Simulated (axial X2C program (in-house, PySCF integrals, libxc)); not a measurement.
**Testing model relations on NhO**

A bond curve at the PBE0 level, non-relativistic, was computed with an in-house all-electron X2C program for linear molecules (integrals from PySCF) (basis Nh dyall-v2z [11s10p9d5f], O dyall-v2z [5s5p1d] (cores contracted in-house)) for the state M_S = 1/2, Λ = 0 (beyond evenly filled blocks: σα). Its fit gives Re = 2.1793 Å, ωe = 494.8 cm⁻¹, ωexe = 2.86 cm⁻¹ and αe = 1.849e-03 cm⁻¹; the masses are 286.0000 and 15.9949 u. The Hamiltonian is X2C with the speed of light multiplied by 100, the non-relativistic limit, so these are model numbers and not those of the real molecule.

Question: Find the reduced mass, Be and the force constant.

Answer: From the PBE0 values: μ = 15.1477 u. Be = 16.8576/(μ Re²) = 0.2343 cm⁻¹. k = 5.8918×10⁻⁷ μ ωe² = 2.19 mdyn/Å.

Question: Estimate De from a Morse curve and compare with the computed well depth of 3.034 eV to Nh + O.

Answer: De(Morse) = ωe²/(4ωexe) = 2.653 eV against 3.034 eV computed, a ratio of 0.87. For De the Morse form works well here.

Question: Estimate the centrifugal constant by the Kratzer relation.

Answer: D = 4Be³/ωe² = 2.10e-07 cm⁻¹.

Question: A Morse curve ties αe to the other constants (Pekeris). How well does that hold?

Answer: αe(Morse) = 6Be²/ωe × (√(ωexe/Be) − 1) = 1.660e-03 cm⁻¹; the PBE0 curve gives 1.849e-03 cm⁻¹, a ratio of 0.90.

Question: The dipole moment p changes by 2.80 D/Å at Re. What harmonic infrared intensity follows?

Answer: I = 42.256 × (dp/dR)²/μ = 22 km/mol.

The state is one determinant whose occupation by symmetry is held fixed; it was picked as the lowest of a PBE0 search that is not exhaustive. Dissociation energies refer to the lowest single-determinant-based atoms at the same level and basis. PBE0 can misorder states that lie within some tenths of an eV, so this need not be the ground state of the molecule. The nearest other spin-free determinant of the search, M_S = 1/2, Λ = 1, lies 0.21 eV up at the distance of the search.

A run of the calculation behind this (2 atoms in its input) took 4.8 s (wall time) on one thread of Intel Xeon at 2.3 GHz. The host was shared with other jobs, which can slow a run.
